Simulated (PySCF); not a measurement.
A PySCF script (with the pyscf-properties extension) for the NMR shieldings of `InChI=1S/C4H5BrGeO/c5-3-1-6-2-4(3)7/h1H,2,6H2`, on a GFN2-xTB geometry:

```python
import basis_set_exchange as bse
import numpy as np
from pyscf import gto, dft
from pyscf.prop import nmr

atoms = """
O     1.434650   -2.025014    0.490843
C     0.773691   -1.065393    0.196543
C    -0.702565   -1.122951   -0.138172
Ge   -1.322589    0.749963   -0.118909
C     0.523242    1.362159   -0.010885
C     1.332540    0.312627    0.130503
Br    3.215066    0.424181    0.316901
H    -0.793372   -1.562670   -1.133620
H    -1.198504   -1.808630    0.547769
H    -2.032916    1.226583   -1.350515
H    -2.126725    1.136849    1.085487
H     0.898680    2.371612   -0.041970
"""
names = dict.fromkeys(["O", "C", "Ge", "Br", "H"], "pcSseg-1")
basis = {el: gto.basis.parse(bse.get_basis(n, elements=[el], fmt="nwchem")) for el, n in names.items()}
mol = gto.M(atom=atoms, basis=basis, charge=0, verbose=0)
mf = dft.RKS(mol, xc="PBE0")
mf.grids.level = 2
mf.grids.alignment = dft.numint.BLKSIZE   # the property module wants whole blocks of grid points
mf.conv_tol = 1e-9
mf.kernel()

calc = nmr.RKS(mf)   # GIAO
C = mf.mo_coeff
Co = C[:, mf.mo_occ > 0]
resp = mf.gen_response(singlet=True, hermi=2)
def vind(x):   # induced exchange potential for any number of trial vectors
    d = np.einsum("pi,xij,qj->xpq", C, 2 * x.reshape(-1, C.shape[1], Co.shape[1]), Co, optimize=True)
    return np.einsum("xpq,pi,qj->xij", resp(d - d.transpose(0, 2, 1)), C, Co, optimize=True).ravel()
mo1, _ = nmr.rhf.solve_mo1(calc, with_cphf=vind)
sigma = calc.kernel(mo1)
for i, s in enumerate(sigma):   # ppm
    print("%2d %-2s %9.2f" % (i, mol.atom_pure_symbol(i), np.trace(s) / 3))
```

Q: What are the results?

A: 
```
 0 O    -326.28
 1 C     -11.96
 2 C     167.84
 3 Ge   1485.08
 4 C      29.55
 5 C      22.19
 6 Br   2000.07
 7 H      29.75
 8 H      29.67
 9 H      27.18
10 H      27.19
11 H      23.70
```

These numbers come from an equivalent density-fitted implementation of the same equations, which agrees with the script to about 0.01 ppm for H and up to a few tenths of a ppm for heavy atoms, so last digits may differ.

Relativistic effects, spin–orbit coupling among them, are left out; they matter for Br, Ge and for the light atoms bonded to it.

Size and cost of the density-fitted run: 192 basis functions, 74 s wall time on 1 thread of an Arm Neoverse N1, shared host; peak memory 0.8 GiB.
